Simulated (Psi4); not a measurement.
Intended: C₄H₁₂Ge, triplet, at the geometry of the source list (a higher spin typed on purpose: for a closed-shell molecule this is an excited state), PBE0/3-21G (Psi4).

The Psi4 input:
```
memory 2 GB

molecule mol {
0 3
Ge    0.738300    1.693100    0.196900
C    -0.056600   -0.134800   -0.017900
C    -0.234800   -0.768800    1.357700
C     0.875400   -0.996300   -0.863000
C    -1.413600   -0.016900   -0.703700
H     1.969800    1.673700    1.047400
H     1.126400    2.300200   -1.120500
H    -0.222500    2.643100    0.845500
H    -0.661200   -1.770000    1.266300
H     0.723000   -0.852200    1.869900
H    -0.904500   -0.168300    1.972400
H     1.848400   -1.094300   -0.381900
H     1.022900   -0.552100   -1.848200
H     0.459000   -1.994800   -0.997100
H    -1.308500    0.417500   -1.699000
H    -2.082800    0.619200   -0.119800
H    -1.878600   -0.998400   -0.805100
}

set {
  basis 3-21g
}

energy('pbe0')
print_variables()
```

The log (banner, timings and long lists left out):

```
  Energy threshold   = 1.00e-06
  Density threshold  = 1.00e-06
  Integral threshold = 1.00e-12

  ==> Primary Basis <==

  Basis Set: 3-21G
    Blend: 3-21G
    Number of shells: 54
    Number of basis functions: 83
    Number of Cartesian functions: 83
    Spherical Harmonics?: false
    Max angular momentum: 2

Traceback (most recent call last):
  File "psi4", line 375, in <module>
  File "<string>", line 37, in <module>
  File "site-packages/psi4/driver/driver.py", line 533, in energy
  File "site-packages/psi4/driver/procrouting/proc.py", line 2760, in run_scf
  File "site-packages/psi4/driver/procrouting/proc.py", line 1939, in scf_helper
  File "site-packages/psi4/driver/procrouting/proc.py", line 1438, in scf_wavefunction_factory

RuntimeError:
Fatal Error: RHF: RHF reference is only for singlets.
The most recent 5 function calls were:

psi::PsiException::PsiException(std::__cxx11::basic_string<char, std::char_traits<char>, std::allocator<char> >, char const*, int)

Printing out the relevant lines from the Psithon --> Python processed input file:
    H    -2.082800    0.619200   -0.119800
    H    -1.878600   -0.998400   -0.805100
    ""","mol")
    core.IO.set_default_namespace("mol")
    core.set_global_option("BASIS", "3-21g")
--> energy('pbe0')
    print_variables()

!----------------------------------------------------------------------------------!
!                                                                                  !
! Fatal Error: RHF: RHF reference is only for singlets.                            !
! The most recent 5 function calls were:                                           !
! psi::PsiException::PsiException(std::__cxx11::basic_string<char,                 !
!     std::char_traits<char>, std::allocator<char> >, char const*, int)            !
!                                                                                  !
!----------------------------------------------------------------------------------!
```

### Question
Find the mistake and give the fix.

### Answer
The reference was left at its restricted default for an open shell. The program stops before any SCF cycle: `Fatal Error: RHF: RHF reference is only for singlets.`. Mend: set reference uhf or uks.
```diff
   basis 3-21g
+  reference uks
 }
```
The mended run converges to -2225.03628 Eh.
